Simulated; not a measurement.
A made-up structure of C$_{2}$H$_{3}$SSi (charge -1), closed shell:

C1  (-0.020, 1.307, 0.729)
Si2  (0.450, -1.569, -2.151)
C3  (-0.059, -1.260, -0.616)
S4  (-1.130, 0.151, 0.034)
H5  (-0.408, 2.212, 1.195)
H6  (1.067, 1.241, 0.713)
H7  (0.101, -2.083, 0.097)
(Å)

It is relaxed with PBE-D4/def2-SVPD and then PBE0-D4/def2-TZVPD. Atoms count as bonded within 1.22 times the sum of their covalent radii (H–H: 0.88 Å). The end point is not checked to be a true minimum.

Task: Does its bonding change? (Judge from chemistry; the calculation decides.)

Result: By the calculation: Yes. Formed: Si2–S4; broken: none.

Where it ends: The first stage lowers the energy by 1.34 eV in 19 steps. It ends as C₂H₃SSi ([CH2][S]1[CH][Si]1), total charge -1:
```xyz
7
angstrom
C -0.2200 1.3228 0.6743
Si -0.4779 -0.6611 -1.9900
C 0.1441 -1.3859 -0.5547
S -0.9649 -0.1410 0.1620
H 0.5600 1.6630 -0.0120
H 0.1519 1.2233 1.6998
H 0.8069 -2.0210 0.0205
```

Labels in which every atom is bracketed show which atoms are joined, not bond orders.

For scale, one of the runs: PBE0-D4/def2-TZVPD relaxation, 190 basis functions, launched by `dft run in.yaml --threads 2 --pin off --events-out ev --progress --plain --max-ram 4352MiB`. Hardware: 2 CPU threads of an Arm Neoverse V2, shared host. Wall time about 95 s.
